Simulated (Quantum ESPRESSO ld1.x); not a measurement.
The numbers below are computed, except where a source is named.
Species: Pa2+. Configuration: [Xe] 4f14 5d10 5f2.5 6s1.5 6p6 6d1 (fractional occupations, a model configuration). Level of theory: scalar-relativistic Kohn-Sham, Engel-Vosko exchange with Perdew-Wang LDA correlation, spin-unpolarised, spherical densities, point nucleus (ld1.x of Quantum ESPRESSO 7.5).

Radial electron density D(r) = 4 pi r^2 rho(r):

r (bohr)   D(r) (e/bohr)
0.000642           11.64
0.0008771          17.75
0.001198           26.63
0.001637           39.10
0.002219           55.22
0.003031           75.63
0.004141           98.07
0.005657           118.3
0.007667           129.8
0.01047            128.9
0.01431            118.8
0.01955            116.4
0.02671            138.6
0.03619            171.1
0.04945            173.3
0.06755            144.8
0.09229            151.5
0.1251             170.4
0.1709             125.0
0.2334             106.9
0.3189             120.3
0.4322             71.49
0.5905             40.16
0.8067             32.29
1.102              16.73
1.494              9.764
2.04               5.450
2.787              1.689
3.808             0.3484
5.161            0.05972
7.051           0.004186

D(r) has 4 maxima, at r = 0.00871, 0.0428, 0.120, 0.297 bohr, and minima at 0.0176, 0.0762, 0.212 bohr, inside which lie 1.85, 10.88, 30.07 electrons.

Run time: the run behind this took 1.4 s on one thread (processor not recorded).
